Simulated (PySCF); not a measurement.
Radial density of Es (einsteinium, neutral)

UHF, [Rn] 5f11 7s2, one real determinant. Computed with PySCF 2.14 in cc-pVDZ-X2C (9s8p6d4f1g, 100 functions), with the spin-free X2C one-electron Hamiltonian (Gaussian nucleus).

| r (bohr) | 4πr²ρ (e/bohr) | 4πr²(ρα − ρβ) |
| --- | --- | --- |
| 0.0111 | 137.0 | 0.0011 |
| 0.0186 | 133.6 | 0.0027 |
| 0.0313 | 191.7 | 0.0027 |
| 0.0526 | 171.8 | 0.0026 |
| 0.0885 | 179.7 | 0.1057 |
| 0.149 | 148.3 | 0.5971 |
| 0.251 | 144.0 | 0.7109 |
| 0.421 | 63.78 | 0.1240 |
| 0.709 | 45.35 | 2.8547 |
| 1.19 | 18.62 | 2.3276 |
| 2.01 | 4.819 | 0.3278 |
| 3.37 | 0.8188 | 0.0055 |
| 5.67 | 0.2486 | -0.0044 |
| 9.54 | 0.01113 | -0.0007 |

Densities and radii are taken from the X2C orbitals without a picture-change correction, which distorts them close to the nucleus.

⟨L²⟩ = 34.03 against 42 for a pure I term, so this real determinant mixes terms. Spin-orbit coupling, absent here, splits the open shell strongly.

Where is the radial spin density 4πr²(ρα − ρβ) most negative, and why is it negative at all?

Around r = 5.67 bohr, down to -0.0044 e/bohr: exchange with the open shell polarises the paired shells in an unrestricted calculation.

The PySCF run behind this took 27 s on one thread of Arm Neoverse V1. The host was shared, so the time is rough. Work shared with other runs, such as the integrals, isn't counted.
